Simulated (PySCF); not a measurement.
Vertical ionisation from total energies

System: C₄H₉Cl₃Sn (SMILES CCC[CH2][Sn]([Cl])([Cl])[Cl]), singlet, geometry from GFN2-xTB (such geometries of metal compounds can be far from the true shape) (core potentials on Sn). Level: DF-B3LYP/def2-SV(P) run with PySCF. Sums are taken with unrounded values, so a last digit can differ.

Total energies at one geometry, open shells unrestricted:

```csv
state,E (Eh)
"charge +0, multiplicity 1",-1752.42604
"charge +1, multiplicity 2",-1752.05895
"charge +0, multiplicity 3",-1752.27534
```

The neutral's highest filled level lies at -8.11 eV.

**Question.** Work out the vertical ionisation energy, the singlet-triplet gap and compare with the orbital energy.

**Answer.** IP = E(+1) - E(0) = 0.36709 Eh × 27.2114 eV/Eh = 9.99 eV. The triplet lies 0.15071 Eh = 4.10 eV above the singlet. The orbital estimate -ε(HOMO) = 8.11 eV lies 1.88 eV below this method's own energy difference; for the exact functional the two agree, and approximate functionals with little or no exact exchange put the level too high. All are values of this method in this basis, for the states on which the SCF converged; none is measured.
